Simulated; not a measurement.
Born–Oppenheimer molecular dynamics of C2H6O2Sn (11 atoms, charge 0, multiplicity 1). It starts at the highest image of a converged band. Of that band: The profile has 3 maxima (images 1, 3, 5) with wells between them (images 2, 4): this band takes more than one step, which may be the mechanism or a detour left from its start path. Neighbouring images differ by up to 2.6 eV, so the band resolves the path poorly. A vibrational analysis at the climbing image gives one clearly imaginary mode, 1949i cm⁻¹: a first-order saddle point.

These are results of an electronic-structure code, RKS PBE0-D4/def2-SVP, not measurements.

```
ensemble                      : NVE (velocity Verlet)
time step                     : 0.5 fs
steps asked                   : 200
starting velocities drawn for : 300 K
seed                          : 9861
```

Frames 2.5 fs apart, positions in Å, forces in eV/Å.

Velocities at 15.0 fs (Å/ps):

```
O -4.65 0.76 -0.92
C -6.40 -0.62 -14.39
O 3.09 0.24 4.69
C -0.89 10.90 -5.28
Sn 0.69 0.41 0.95
H 5.60 -12.60 -3.22
H 60.45 -87.94 44.18
H -29.36 -65.23 21.92
H -8.21 -13.96 1.29
H -1.19 4.25 -1.35
H 2.67 -11.84 0.43
```

```xyz
11
Properties=species:S:1:pos:R:3:forces:R:3 time_fs=15.0 energy_less_start_eV=-0.975 T=1138
O 0.610 0.702 1.784 0.27 -1.94 0.04
C 0.890 -0.281 0.911 1.03 -2.35 1.81
O 1.627 -1.259 1.499 0.43 -1.92 -0.71
C 0.496 -0.518 -0.333 0.32 0.92 -2.18
Sn -1.232 0.334 -1.055 -0.87 1.18 -0.13
H 0.600 1.478 1.258 -0.35 1.56 -0.66
H 1.575 -2.159 0.943 -0.06 3.45 1.72
H 1.229 -1.056 -0.976 -0.84 -0.24 0.46
H -1.600 1.779 -0.109 0.10 -0.45 -0.18
H -1.292 0.878 -2.665 0.20 -0.02 -0.27
H -2.518 -0.763 -0.893 -0.22 -0.19 0.10
11
Properties=species:S:1:pos:R:3:forces:R:3 time_fs=17.5 energy_less_start_eV=-0.872 T=1050
O 0.599 0.700 1.782 0.38 -1.08 -1.37
C 0.877 -0.288 0.882 1.70 -2.43 3.52
O 1.636 -1.263 1.509 0.55 -1.77 -0.32
C 0.495 -0.489 -0.352 0.55 -0.21 -2.57
Sn -1.231 0.335 -1.052 -1.38 0.86 -0.65
H 0.604 1.492 1.232 -0.28 0.31 0.25
H 1.716 -2.255 1.103 -0.91 4.25 0.86
H 1.129 -1.221 -0.908 -0.87 0.29 0.31
H -1.618 1.733 -0.110 0.05 -0.12 0.02
H -1.289 0.888 -2.675 0.18 -0.09 -0.07
H -2.516 -0.797 -0.890 0.02 0.00 0.03
11
Properties=species:S:1:pos:R:3:forces:R:3 time_fs=20.0 energy_less_start_eV=-0.893 T=1064
O 0.589 0.694 1.774 0.59 0.03 -2.39
C 0.873 -0.308 0.869 1.72 -1.97 3.43
O 1.646 -1.271 1.519 -0.89 6.12 2.01
C 0.497 -0.461 -0.384 1.10 -1.30 -1.20
Sn -1.230 0.337 -1.050 -1.82 0.46 -1.22
H 0.591 1.526 1.219 -0.23 -1.25 1.07
H 1.809 -2.134 1.303 -0.18 -3.17 -2.06
H 0.979 -1.370 -0.822 -0.61 0.73 -0.05
H -1.633 1.681 -0.109 -0.06 0.33 0.29
H -1.275 0.892 -2.689 0.14 -0.14 0.14
H -2.512 -0.831 -0.884 0.24 0.17 -0.03
11
Properties=species:S:1:pos:R:3:forces:R:3 time_fs=22.5 energy_less_start_eV=-0.865 T=1038
O 0.582 0.687 1.758 0.79 -1.84 -0.94
C 0.877 -0.337 0.872 0.99 -0.90 1.56
O 1.654 -1.259 1.535 -0.72 3.74 1.37
C 0.504 -0.440 -0.421 1.58 -2.16 1.07
Sn -1.230 0.339 -1.049 -2.02 0.36 -1.41
H 0.565 1.502 1.258 -0.19 0.32 -0.26
H 1.889 -2.156 1.403 -0.51 -1.11 -1.50
H 0.793 -1.476 -0.740 -0.14 0.98 -0.43
H -1.652 1.647 -0.092 -0.11 0.53 0.38
H -1.254 0.888 -2.695 0.08 -0.13 0.22
H -2.495 -0.856 -0.880 0.26 0.21 -0.07
11
Properties=species:S:1:pos:R:3:forces:R:3 time_fs=25.0 energy_less_start_eV=-0.523 T=751
O 0.578 0.673 1.739 0.97 -2.61 0.14
C 0.885 -0.371 0.884 -0.03 0.72 -0.64
O 1.658 -1.233 1.557 1.01 -2.43 0.88
C 0.519 -0.430 -0.453 1.52 -2.60 2.75
Sn -1.231 0.341 -1.048 -1.91 0.68 -1.02
H 0.527 1.494 1.284 -0.22 0.97 -0.98
H 1.939 -2.254 1.408 -1.82 4.05 -0.62
H 0.599 -1.525 -0.684 0.43 0.86 -0.70
H -1.677 1.643 -0.053 -0.05 0.30 0.15
H -1.227 0.876 -2.690 0.00 -0.05 0.12
H -2.464 -0.868 -0.881 0.11 0.11 -0.07
11
Properties=species:S:1:pos:R:3:forces:R:3 time_fs=27.5 energy_less_start_eV=-0.738 T=931
O 0.577 0.651 1.719 0.79 0.06 -0.59
C 0.894 -0.401 0.892 -0.60 2.14 -1.71
O 1.666 -1.214 1.582 0.34 -0.59 1.16
C 0.541 -0.432 -0.471 0.92 -2.53 3.31
Sn -1.234 0.344 -1.048 -1.51 1.15 -0.35
H 0.477 1.526 1.263 -0.03 -1.54 0.14
H 1.889 -2.143 1.373 -0.78 1.02 -0.83
H 0.431 -1.525 -0.668 0.95 0.37 -0.79
H -1.704 1.657 -0.007 0.07 -0.08 -0.22
H -1.200 0.862 -2.677 -0.04 0.07 -0.07
H -2.426 -0.874 -0.885 -0.11 -0.08 -0.05
11
Properties=species:S:1:pos:R:3:forces:R:3 time_fs=30.0 energy_less_start_eV=-0.656 T=866
O 0.579 0.628 1.698 0.66 0.21 -0.13
C 0.900 -0.421 0.893 -0.65 2.99 -1.40
O 1.675 -1.195 1.612 -0.79 3.62 2.26
C 0.568 -0.447 -0.474 -0.01 -2.05 2.82
Sn -1.236 0.347 -1.048 -0.97 1.37 0.17
H 0.424 1.481 1.242 -0.09 -1.07 -0.09
H 1.800 -2.008 1.274 0.69 -4.54 -2.29
H 0.319 -1.503 -0.699 1.33 -0.15 -0.66
H -1.727 1.666 0.027 0.16 -0.32 -0.45
H -1.176 0.852 -2.668 -0.07 0.15 -0.20
H -2.395 -0.885 -0.893 -0.25 -0.21 -0.02
11
Properties=species:S:1:pos:R:3:forces:R:3 time_fs=32.5 energy_less_start_eV=-0.680 T=884
O 0.584 0.605 1.676 0.69 -0.73 1.15
C 0.903 -0.426 0.887 -0.12 2.53 -0.21
O 1.681 -1.167 1.648 -0.10 -4.46 -2.61
C 0.595 -0.472 -0.463 -1.03 -1.43 1.45
Sn -1.240 0.351 -1.048 -0.46 1.10 0.30
H 0.362 1.384 1.210 -0.67 1.19 -1.11
H 1.740 -2.053 1.083 0.32 2.46 2.01
H 0.286 -1.488 -0.768 1.52 -0.34 -0.33
H -1.742 1.657 0.036 0.16 -0.32 -0.45
H -1.156 0.851 -2.670 -0.08 0.15 -0.16
H -2.378 -0.908 -0.901 -0.21 -0.14 -0.03
11
Properties=species:S:1:pos:R:3:forces:R:3 time_fs=35.0 energy_less_start_eV=-0.582 T=801
O 0.590 0.582 1.658 -0.69 2.62 0.22
C 0.905 -0.419 0.879 0.84 1.03 1.06
O 1.687 -1.155 1.675 -0.43 -4.83 -4.31
C 0.616 -0.504 -0.444 -1.86 -0.88 -0.18
Sn -1.243 0.355 -1.048 -0.02 0.32 0.00
H 0.267 1.333 1.127 -0.09 -0.42 0.33
H 1.704 -1.991 0.992 0.81 2.24 3.04
H 0.342 -1.493 -0.857 1.51 -0.22 0.06
H -1.747 1.631 0.018 0.08 -0.05 -0.20
H -1.140 0.858 -2.681 -0.10 0.10 0.02
H -2.373 -0.938 -0.912 -0.05 0.09 -0.05
11
Properties=species:S:1:pos:R:3:forces:R:3 time_fs=37.5 energy_less_start_eV=-0.686 T=886
O 0.595 0.568 1.641 -2.05 4.72 -0.07
C 0.912 -0.407 0.877 1.48 -0.46 1.41
O 1.691 -1.158 1.687 -0.76 0.86 -0.42
C 0.628 -0.541 -0.426 -2.18 -0.44 -1.23
Sn -1.247 0.360 -1.048 0.38 -0.67 -0.49
H 0.167 1.265 1.060 0.51 -0.94 1.29
H 1.716 -1.822 1.059 1.47 -3.83 -1.24
H 0.487 -1.510 -0.943 1.23 0.07 0.42
H -1.747 1.602 -0.010 -0.04 0.35 0.19
H -1.131 0.872 -2.691 -0.10 0.04 0.20
H -2.372 -0.963 -0.926 0.07 0.30 -0.07
11
Properties=species:S:1:pos:R:3:forces:R:3 time_fs=40.0 energy_less_start_eV=-1.025 T=1175
O 0.592 0.570 1.625 -1.55 3.56 1.50
C 0.926 -0.397 0.882 1.91 -2.39 0.56
O 1.693 -1.160 1.697 -0.41 0.14 -1.09
C 0.630 -0.580 -0.414 -1.89 -0.06 -1.30
Sn -1.250 0.364 -1.048 0.73 -1.35 -0.80
H 0.089 1.153 1.059 -0.44 0.90 0.16
H 1.815 -1.847 1.074 1.15 -2.21 -0.34
H 0.705 -1.521 -1.004 0.63 0.48 0.74
H -1.750 1.593 -0.028 -0.09 0.53 0.42
H -1.127 0.888 -2.689 -0.09 0.03 0.23
H -2.367 -0.970 -0.944 0.05 0.37 -0.07
11
Properties=species:S:1:pos:R:3:forces:R:3 time_fs=42.5 energy_less_start_eV=-1.010 T=1168
O 0.583 0.586 1.613 -1.04 2.32 1.67
C 0.949 -0.399 0.889 1.31 -2.66 -0.71
O 1.693 -1.162 1.703 1.68 -4.10 -3.45
C 0.623 -0.620 -0.408 -0.99 0.12 -0.73
Sn -1.254 0.367 -1.048 0.99 -1.44 -0.69
H -0.013 1.087 1.072 -0.62 1.10 -0.14
H 1.971 -2.001 1.063 -0.92 3.18 2.79
H 0.958 -1.505 -1.021 -0.26 0.85 0.88
H -1.757 1.613 -0.023 0.04 0.29 0.31
H -1.129 0.907 -2.674 -0.07 0.09 0.11
H -2.360 -0.956 -0.966 -0.13 0.27 -0.04
```

Of the whole run (100 fs, mean temperature of the second half 978 K): The conserved energy stayed within 0.69 meV per atom of its start (net change 0.0031 meV per atom), so the integration is sound. The kinetic energy rose, since the run started high on the potential surface and went downhill. A run of 0.1 ps of so small a system gives no equilibrium averages. The orbitals stay closed-shell, which can raise the energy where a bond breaks towards radicals; this wasn't checked here.

Run time: 8.1 min on 2 threads of AMD EPYC 9R14 (Zen 4), with other jobs on the host, peak memory 0.28 GiB.
